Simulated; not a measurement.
Q: Excited configurations of Th2+: one electron is placed in a higher orbital outside [Rn] 5f1. The ground configuration is [Rn] 5f1 6d1. Method: scalar-relativistic Kohn-Sham, PBE, spin-polarised, spherical densities, point nucleus; open shells are filled with parallel spins first (spin-orbit coupling, left out, can overturn this in heavy ions); computed with a radial shooting solver on a logarithmic mesh with Libxc functionals. Excitation = E - E(ground); binding = E(ion) - E, where the ion is the core of charge +3; n* = 3/sqrt(2 binding) in atomic units, and the quantum defect is n - n*.

outer orbital  excitation (eV)  binding (eV)     n*  quantum defect  eigenvalue (eV)  <r> (bohr)
6f                      10.112         7.728  3.981           2.019           -6.265       6.147
7s                      -0.410        18.249  2.590           4.410          -15.461       3.593
7d                       8.890         8.950  3.699           3.301           -7.571       6.273
7f                      12.667         5.172  4.866           2.134           -4.322       10.38

Estimate the row for 7p.

A: excitation (eV) 4.286; binding (eV) 13.553; n* 3.006; quantum defect 3.994; eigenvalue (eV) -11.451; <r> (bohr) 4.491. The Delta-SCF ionisation energy is 17.839 eV (NIST Atomic Spectra Database: 18.32 eV, semi-empirical). Self-interaction in the functional shifts the binding energies and quantum defects, so they are the method's values and not measured ones. Open shells are spherical and high-spin; term and fine-structure splittings are not resolved. Spin-orbit splitting is averaged out at the scalar-relativistic level. A negative excitation energy means that this level of theory puts the configuration below the NIST ground configuration.

Run times: 7 timed runs behind this took 0.39 to 0.46 s of wall time each (median 0.41 s), on one thread (processor not recorded).
